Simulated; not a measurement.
Program: an electronic-structure code.

Input:

```yaml
crystal:
  periodic: [false, false, false]
  atoms:
    - { symbol: Si, position_ang: [-0.546033, -1.058916, 0.483226] }
    - { symbol: H, position_ang: [0.071434, -1.12683, -0.890908] }
    - { symbol: H, position_ang: [-1.960398, -0.545716, 0.334752] }
    - { symbol: H, position_ang: [0.219976, -0.138223, 1.388477] }
    - { symbol: "N", position_ang: [-0.372385, -2.667304, 1.166213] }
    - { symbol: H, position_ang: [-0.391502, 1.088, -1.706436] }
    - { symbol: O, position_ang: [-0.387932, 1.617406, -0.888108] }
    - { symbol: C, position_ang: [0.916374, 2.143352, -0.723584] }
    - { symbol: H, position_ang: [-0.610373, -2.778357, 2.156637] }
    - { symbol: H, position_ang: [-0.773691, -3.449742, 0.640378] }
    - { symbol: H, position_ang: [1.219186, 2.822106, -1.556508] }
    - { symbol: H, position_ang: [1.698962, 1.353646, -0.614689] }
    - { symbol: H, position_ang: [0.916383, 2.740678, 0.210752] }
magnetization:
  spin_polarized: true
  initial_magnetization: 1
basis:
  gaussian: { orbitals: def2-SVP }
hamiltonian:
  xc: pbe
neb:
  order_check: false
  images: 9
  f_tol: 0.03
  max_iterations: 8
  initial_path: linear
  final_atoms:
    - { symbol: Si, position_ang: [-0.9128917, -0.47644242, 0.83711324] }
    - { symbol: H, position_ang: [-0.81954865, 1.01485179, -3.39957252] }
    - { symbol: H, position_ang: [-2.2172223, -0.86553189, 0.21905156] }
    - { symbol: H, position_ang: [-1.0541229, 0.3231336, 2.10553244] }
    - { symbol: "N", position_ang: [-0.0368762, -1.9006483, 1.2915124] }
    - { symbol: H, position_ang: [-0.7594751, 0.84441128, -2.64980938] }
    - { symbol: O, position_ang: [-0.21601689, 0.49588767, -0.36085506] }
    - { symbol: C, position_ang: [1.03419545, 1.13376882, -0.19421633] }
    - { symbol: H, position_ang: [0.69364734, -1.86660207, 2.00472365] }
    - { symbol: H, position_ang: [0.12741907, -2.66071801, 0.6279213] }
    - { symbol: H, position_ang: [1.30724308, 1.6363912, -1.14529267] }
    - { symbol: H, position_ang: [1.84660616, 0.41207502, 0.05693514] }
    - { symbol: H, position_ang: [1.00704365, 1.9095233, 0.60715822] }
```

Run as:

```bash
$ dft run input.yaml --threads 2 --pin off --max-ram 3072MiB --backend cpu --events-out ev --progress --plain --runs-dir out
```

Problem. Does this input run?

Solution. The input was rejected before any iteration.

```
Error: a molecule whose nuclei and cores have a total charge of 44 cannot have a net charge of 0 together with 1 unpaired electrons
```

Run time: the PBE/def2-SVP path search behind this (13 atoms in its input) lasted 0.05 s of wall time on 2 threads of Arm Neoverse V1. The host was shared, and the program was a development build.
